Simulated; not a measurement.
Isolated molecules relaxed with PBE0-D4/def2-TZVP; ΔE leaves out vibrations. CCSD(T)/CBS adds triple-zeta CCSD(T) − MP2 to the extrapolated MP2 energy (def2 sets, frozen cores). Functionals use def2-TZVPP. B3LYP here is the variant with VWN-RPA as its local correlation; programs differ in this. Scalar relativity is left out up to krypton. Each species was taken in one conformer, which may not be the lowest.

Reaction (cleavage of the P–Si bond): `CCO[SiH2]P` + `[NH2][ZnH]` → `P[NH][ZnH]` + `CCO[SiH3]`

CCSD(T)/CBS gives +37.6 kJ/mol.

Task: Another level gave +33.5 kJ/mol. Which?
A. PBE/def2-TZVPP
B. r2SCAN-D4/def2-TZVPP
C. SCS-MP2/def2-TZVPP
D. B3LYP-D4/def2-TZVPP

Result: D. B3LYP-D4 33.5, r2SCAN-D4 43.0, SCS-MP2/def2-TZVPP 27.7, PBE 47.1 kJ/mol.

Largest T1 diagnostic among the species: 0.016.

In def2-TZVPP, CCSD(T) changes the Hartree–Fock value by +21.6 kJ/mol (the triples alone add +2.9 kJ/mol) and MP2 by +21.2 kJ/mol. From PBE to PBE0 (25 % exact exchange), in def2-TZVPP and without D4, ΔE moves by −4.4 kJ/mol.

Wall times of runs on species here (5 to 14 atoms): PBE0-D4/def2-TZVPP single point (4 runs), 1.3 to 3.5 s each on 2 to 4 threads; CCSD(T)/def2-TZVPP single point (2 runs), 1.8 to 6.5 min each on 4 threads. They ran on Arm Neoverse V1 or Intel Xeon Platinum 8488C (where recorded). Some hosts were shared, and the program was a development build.
